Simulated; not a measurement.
Reactions of C₄H₉BCl₂, SMILES `CC(C)CB(Cl)Cl`.

Gas-phase electronic energies from the program, PBE0-D4/def2-TZVP geometries. CCSD(T)/CBS is the MP2 limit (def2-TZVPP, def2-QZVPP) plus CCSD(T) − MP2 in def2-TZVPP, frozen cores. This one scheme is used for every species. def2 core potentials past Kr. For I outer-core shells are correlated without core-valence functions, which leaves a few kJ/mol of doubt a bond. Each species was taken in one conformer, which may not be the lowest.

Problem. Order these by ΔE at CCSD(T)/CBS, lowest first. (Best estimate.)
A. `CC(C)CB(Cl)Cl` + `CCO` → `CCOB(Cl)Cl` + `CC(C)C`
B. `CC(C)CB(Cl)Cl` + H–F → `FB(Cl)Cl` + `CC(C)C`
C. `CC(C)CB(Cl)Cl` + CH₃SH → `CSB(Cl)Cl` + `CC(C)C`
D. `CC(C)CB(Cl)Cl` + `N#Cc1ccccc1` → `N#CB(Cl)Cl` + `CC(C)Cc1ccccc1`
E. `CC(C)CB(Cl)Cl` + HI → `ClB(Cl)I` + `CC(C)C`

Solution. A (-128.8 kJ/mol), B (-116.1 kJ/mol), C (-70.0 kJ/mol), E (-43.0 kJ/mol), D (+5.7 kJ/mol).

Largest T1 diagnostic: 0.014, for `N#CB(Cl)Cl`.

Wall-clock times of runs on species here: PBE0-D4/def2-TZVP vibrational analysis (11 runs), 1.2 s to 3.8 min each. They ran on 2 to 4 threads of various AMD EPYC, Arm Neoverse and Intel Xeon processors (where recorded), plus one NVIDIA H100 GPU for 2 of the runs. Some shared hosts and GPUs; development build.
